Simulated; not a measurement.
PBE against PBE0 for C3H10Ga2 (SMILES [CH3][GaH][C@@H](C)[GaH2]), multiplicity 1. Each level is taken at its own relaxed geometries (where no basis is named, def2-TZVP; DFT functionals carry a dispersion term only where D3 is named).

The structure compared is the lowest at PBE0 among those that both levels reach and that pass the checks made (modes over 15 cm⁻¹, clear bonding, no singlet with degenerate open orbitals and, where defined, T1 under 0.022 for singlets or 0.03 for open shells and <S²> within 0.1 of the pure value). Its geometry at PBE0:

```xyz
15

C      2.1630    -0.7670     1.3654
Ga     0.2220    -0.5900     1.0761
C     -0.5251    -0.0509    -0.6762
C     -2.0241    -0.3234    -0.8302
Ga     0.0272     1.7900    -1.0820
H      2.4861    -0.0847     2.1572
H      2.4039    -1.7785     1.7040
H      2.7430    -0.5514     0.4671
H     -0.7913    -0.8810     2.2532
H      0.0824    -0.6508    -1.3725
H     -2.2853    -1.3652    -0.6189
H     -2.6113     0.2915    -0.1435
H     -2.3889    -0.1045    -1.8388
H     -1.0477     2.9402    -1.1332
H      1.5461     2.1255    -1.3278
```
Charge 0, spin multiplicity 1.

| quantity | PBE | PBE0 | PBE − PBE0 |
|---|---|---|---|
| mean C–C bond (Å) | 1.539 | 1.531 | +0.007 |
| mean C–Ga bond (Å) | 1.985 | 1.972 | +0.014 |
| mean C–H bond (Å) | 1.102 | 1.095 | +0.007 |
| mean Ga–H bond (Å) | 1.586 | 1.577 | +0.009 |
| highest mode (cm⁻¹) | 3069 | 3147 | -78 |
| harmonic zero-point energy (kcal/mol) | 66.52 | 68.56 | -2.04 |

The ab initio and DFT runs are restricted. Only some starts were tried; other isomers or loose complexes may lie lower. Modes are matched by rank, not by symmetry. 

PBE0 is itself an approximate functional, so these are differences between two approximations. Differences are taken before rounding.
Bonds are judged by distance (1.2 times the sum of covalent radii, 1.32 for bridging hydrogen, 1.5 where pieces are held stiffly; atoms across a flat four-ring of two O, N, S or halogen bridges, and doubly bridged s-block atoms, are not joined).
